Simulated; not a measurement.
Results of a calculation; reference values are marked as such.
All-electron atom: the uranium ion U12+ in [Kr] 4d10 4f14 5s2 5p5 5d10 6s2 6p1 (not the ground configuration).

Level of theory: non-relativistic Kohn-Sham, PBE, spin-polarised, spherical densities, point nucleus; open shells are filled with parallel spins first (spin-orbit coupling, left out, can overturn this in heavy ions); relativity is left out, which matters for an element this heavy (a radial shooting solver on a logarithmic mesh with Libxc functionals).

Energy parts (eV):
total: -697322.07
kinetic: 697192.68
electron-nucleus: -1638540.88
Hartree: 255662.59
exchange-correlation: -11636.47

Orbitals (lengths in bohr, moments of r in powers of bohr):
[
 {"orbital": "1s up", "occ.": "1", "eigenvalue (eV)": "-100651.8", "<1/r>": "91.44"},
 {"orbital": "1s down", "occ.": "1", "eigenvalue (eV)": "-100651.5", "<1/r>": "91.44"},
 {"orbital": "2s up", "occ.": "1", "eigenvalue (eV)": "-17615.42", "<1/r>": "21.68"},
 {"orbital": "2s down", "occ.": "1", "eigenvalue (eV)": "-17615.27", "<1/r>": "21.68"},
 {"orbital": "2p up", "occ.": "3", "eigenvalue (eV)": "-17048.69", "<1/r>": "21.73"},
 {"orbital": "2p down", "occ.": "3", "eigenvalue (eV)": "-17048.43", "<1/r>": "21.73"},
 {"orbital": "3s up", "occ.": "1", "eigenvalue (eV)": "-4583.624", "<1/r>": "8.536"},
 {"orbital": "3s down", "occ.": "1", "eigenvalue (eV)": "-4583.444", "<1/r>": "8.536"},
 {"orbital": "3p up", "occ.": "3", "eigenvalue (eV)": "-4306.645", "<1/r>": "8.501"},
 {"orbital": "3p down", "occ.": "3", "eigenvalue (eV)": "-4306.420", "<1/r>": "8.501"},
 {"orbital": "3d up", "occ.": "5", "eigenvalue (eV)": "-3789.193", "<1/r>": "8.451"},
 {"orbital": "3d down", "occ.": "5", "eigenvalue (eV)": "-3788.974", "<1/r>": "8.451"},
 {"orbital": "4s up", "occ.": "1", "eigenvalue (eV)": "-1299.106", "<1/r>": "3.867"},
 {"orbital": "4s down", "occ.": "1", "eigenvalue (eV)": "-1298.785", "<1/r>": "3.867"},
 {"orbital": "4p up", "occ.": "3", "eigenvalue (eV)": "-1171.345", "<1/r>": "3.791"},
 {"orbital": "4p down", "occ.": "3", "eigenvalue (eV)": "-1170.998", "<1/r>": "3.791"},
 {"orbital": "4d up", "occ.": "5", "eigenvalue (eV)": "-933.2519", "<1/r>": "3.640"},
 {"orbital": "4d down", "occ.": "5", "eigenvalue (eV)": "-932.8873", "<1/r>": "3.641"},
 {"orbital": "4f up", "occ.": "7", "eigenvalue (eV)": "-603.8519", "<1/r>": "3.405"},
 {"orbital": "4f down", "occ.": "7", "eigenvalue (eV)": "-603.4784", "<1/r>": "3.406"},
 {"orbital": "5s up", "occ.": "1", "eigenvalue (eV)": "-427.4121", "<1/r>": "1.822"},
 {"orbital": "5s down", "occ.": "1", "eigenvalue (eV)": "-425.9800", "<1/r>": "1.822"},
 {"orbital": "5p up", "occ.": "3", "eigenvalue (eV)": "-377.0941", "<1/r>": "1.741"},
 {"orbital": "5p down", "occ.": "2", "eigenvalue (eV)": "-375.6708", "<1/r>": "1.740"},
 {"orbital": "5d up", "occ.": "5", "eigenvalue (eV)": "-288.2732", "<1/r>": "1.567"},
 {"orbital": "5d down", "occ.": "5", "eigenvalue (eV)": "-286.8704", "<1/r>": "1.567"},
 {"orbital": "6s up", "occ.": "1", "eigenvalue (eV)": "-190.0728", "<1/r>": "0.9290"},
 {"orbital": "6s down", "occ.": "1", "eigenvalue (eV)": "-188.3933", "<1/r>": "0.9294"},
 {"orbital": "6p up", "occ.": "1", "eigenvalue (eV)": "-171.1162", "<1/r>": "0.8772"},
 {"orbital": "6p down", "occ.": "0", "eigenvalue (eV)": "-169.4463", "<1/r>": "0.8764"}
]

The highest occupied level is 6p up at -171.12 eV. Virial ratio -V/T = 2.00019. The electron density at the nucleus is 5.622e+05 e/bohr^3. The density falls to 0.001 e/bohr^3 at r = 2.67 bohr.

Timing: the calculation behind this took 0.17 s of wall time on one thread (processor not recorded).
